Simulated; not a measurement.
A basis-limit estimate, worked out

An elementary step of CH8OSi2, singlet (CH₈OSi₂ ([CH3][SiH]([OH])[SiH3]) → CH₆Si₂ ([CH2][SiH][SiH3]) + H₂O; bonds formed: O2–H4; bonds broken: Si1–O2, C3–H4). “Start” is the structure reached by relaxing down from the saddle towards the reactants; PBE0-D4/def2-TZVP structures. The saddle:

```
12
angstrom
Si -0.2634 0.3118 -0.4869
O 0.3424 1.4387 0.9846
C 1.3510 0.3254 -1.1720
H 1.2065 1.3439 0.3800
H -1.3187 1.2270 -1.0083
Si -1.0915 -1.5347 0.6739
H 0.0258 2.3533 1.0097
H 1.5724 0.9435 -2.0383
H 1.9765 -0.5592 -1.0954
H -1.9685 -1.1363 1.8082
H 0.0513 -2.3280 1.1992
H -1.8838 -2.3856 -0.2545
```

Program: an electronic-structure code. Basis: def2-TZVPP and def2-QZVPP. Cores are frozen in the correlated methods.

Energies in eV:

| quantity | saddle | start |
| --- | --- | --- |
| Hartree–Fock, triple zeta (X = 3) | -18918.45757 | -18922.22233 |
| Hartree–Fock, quadruple zeta (X = 4) | -18919.10035 | -18922.87325 |
| MP2 correlation, X = 3 | -18.98055 | -18.34285 |
| MP2 correlation, X = 4 | -20.34915 | -19.70327 |
| CCSD(T) correlation, X = 3 | -21.12319 | -20.51567 |

Q: Work out the barrier at the basis limit: extrapolate Hartree–Fock as E(X) = E∞ + A exp(−7.88 √X) and the MP2 correlation as E(X) = E∞ + B X^−2.97 (the exponents that Neese and Valeev fitted for def2-TZVPP and QZVPP), then add CCSD(T) − MP2 in triple zeta.

A: Each step is linear, so take the differences first (saddle − start): Hartree–Fock 3.76476 (X = 3) and 3.77290 (X = 4); MP2 correlation -0.63770 and -0.64588; CCSD(T) correlation -0.60752.
Two points give E∞ = E(4) + w [E(4) − E(3)], with w = 1/(exp(7.88 (2 − √3)) − 1) = 0.1377 for Hartree–Fock and w = 1/((4/3)^2.97 − 1) = 0.7407 for the correlation.
Hartree–Fock: 3.77290 + 0.1377 × 0.00814 = 3.7740 eV.
MP2 correlation: -0.64588 + 0.7407 × (-0.00818) = -0.6519 eV.
CCSD(T) − MP2: -0.60752 − (-0.63770) = 0.0302 eV.
Sum: 3.7740 + (-0.6519) + 0.0302 = 3.1523 eV, or 72.69 kcal/mol. Plain CCSD(T) in triple zeta gives 3.1572 eV, so the larger basis shifts the result by -0.0049 eV.

No T1 diagnostic of these runs exceeds 0.015.

Labels in which every atom is bracketed show which atoms are joined, not bond orders.

For scale, one of the runs: CCSD(T)/def2-TZVPP, 258 basis functions, launched by `dft run in.yaml --threads 4 --pin off --events-out ev --progress --plain --max-ram 9574MiB`. The run took 120 s on 4 CPU threads of an Arm Neoverse V2 (shared host), with 5.6 GiB of host memory at its peak.
